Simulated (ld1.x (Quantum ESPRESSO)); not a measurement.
# S (Z = 16): PAW pseudisation with LDA (PZ), scalar-relativistic reference atom.

sulfur (S), PAW, made with ld1.x (Quantum ESPRESSO) 7.5 (LDA (PZ), scalar-relativistic). Core [Ne], reference 3s2 3p2.5 (charge +1.5). Waves: 3s (bound): rcut 1.05, rcutus 1.30 bohr; 3s channel at -0.7 Ry: rcut 1.05, rcutus 1.30 bohr; 3p (bound): rcut 0.50, rcutus 0.55 bohr; 3p channel at -1.25 Ry: rcut 0.50, rcutus 0.55 bohr. Local part: all-electron potential smoothed inside 0.40 bohr (lloc = -1). Core correction: Bessel-smoothed model core inside 0.55 bohr. Augmentation charge: PSQ, inside the norm-conserving radii.

All-electron outer shells of the reference configuration (LDA (PZ), scalar-relativistic, ld1.x):

| shell | level (eV) | outermost node (bohr) | outermost maximum (bohr) |
| --- | --- | --- | --- |
| 3s | -33.36 | 0.60 | 1.37 |
| 3p | -22.32 | 0.58 | 1.51 |

(1) Does this generation succeed?

## Answers

(1) No. ld1.x (Quantum ESPRESSO) 7.5 stopped with "run_pseudo: Errors in PS-KS equation": the pseudo-atom solver did not find the valence states with the expected number of nodes, which is the usual sign of a ghost state. The 3p radius of 0.55 bohr lies inside the outermost node of the all-electron wave at 0.58 bohr. Before that it printed "Warning: n=2, l=1 expected 0 nodes, found 1".

Cost: the calculation behind this lasted 0.39 s of wall time on one thread (processor not recorded).
